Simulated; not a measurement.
Reaction (substitution at a C–Se bond): `C[Se][Al]([F])[F]` + `[F][Sn][SH]` → `C[S][Sn][F]` + `[F][Al]([F])[SeH]`

Calculated with an electronic-structure code (gas phase, PBE0-D4/def2-TZVP geometries, no zero-point term in ΔE). CCSD(T)/CBS adds triple-zeta CCSD(T) − MP2 to the extrapolated MP2 energy (def2 sets, frozen cores). DFT in def2-TZVPP. HSE06 is defined as in plane-wave codes. def2 core potentials past Kr. For Se, Sn outer-core shells are correlated without core-valence functions, which leaves a few kJ/mol of doubt a bond. Scalar relativity is left out up to krypton. Each species was taken in one conformer, which may not be the lowest.

`C[Se][Al]([F])[F]`:

Z-matrix (Å, degrees):
```
C
Se 1 1.970
H 1 1.087 2 107.6
H 1 1.087 2 107.8 3 -119.0
H 1 1.087 2 111.0 3 120.4
Al 2 2.275 1 97.6 3 -122.5
F 6 1.643 2 120.0 1 0.3
F 6 1.638 2 121.3 1 -179.8
```

`[F][Sn][SH]`:

Z-matrix (Å, degrees):
```
Sn
F 1 1.948
S 1 2.426 2 94.0
H 3 1.346 1 90.4 2 0.0
```

`C[S][Sn][F]`:

```xyz
7

C    -0.761   -0.540    0.002
S    -0.649    1.123   -0.719
Sn    1.621    1.830   -0.313
F     2.177    0.196    0.607
H     0.190   -0.840    0.439
H    -1.535   -0.531    0.769
H    -1.043   -1.238   -0.786
```

`[F][Al]([F])[SeH]`:

```xyz
5

F    -1.111   -1.212    1.468
Al   -0.327   -0.521    0.209
F    -0.217   -1.335   -1.208
Se    0.590    1.557    0.460
H     1.066    1.511   -0.930
```

```csv
level,ΔE (kJ/mol),difference from CCSD(T)/CBS
B97M-V,1.7,0.1
PBE0-D4,1.4,-0.2
HSE06-D4,1.4,-0.2
BHLYP-D4,2.5,0.9
PBE-QIDH,2.4,0.8
BHLYP,3.2,1.6
HF/def2-TZVPP,5.8,4.2
MP2/def2-TZVPP,4.1,2.5
CCSD(T)/def2-TZVPP,4.0,2.4
HF/def2-QZVPP,5.9,4.3
CCSD(T)/CBS,1.6,0
```

Largest T1 diagnostic among the species: 0.016.

Leaving LDA and LC-ωPBE aside and taking each functional with its dispersion term where it has one, the values, not all of them listed here, spread over 2.5 kJ/mol, from PBE-D4 to ωB97M-V. LDA lies −5.7 kJ/mol from PBE without D4. At CCSD(T), def2-SVP lies −4.5 kJ/mol from the extrapolated value and def2-TZVPP +2.4 kJ/mol.

CCSD(T)/CBS has its own doubt, a few kJ/mol and more with outer-core shells, so smaller differences from it don't rank the levels.

Wall times of runs on species here (4 to 8 atoms): LC-wPBE/def2-TZVPP single point (2 runs), 0.55 to 2.5 s each on 4 threads; PBE0-D4/def2-TZVPP single point (4 runs), 0.5 to 4.2 s each on 2 to 4 threads; CCSD(T)/def2-SVP single point (4 runs), 0.55 to 6.5 s each on 2 to 4 threads; wB97M-V/def2-TZVPP single point (4 runs), 1.6 to 19 s each on 2 to 4 threads; CCSD(T)/def2-QZVPP single point, 39 s on 4 threads; PBE0-D4/def2-TZVP vibrational analysis (4 runs), 10 s to 2.3 min each on 2 to 4 threads. They ran on AMD EPYC 9R45 or Arm Neoverse V1 (where recorded). Some hosts were shared with other jobs. The program was a development build.
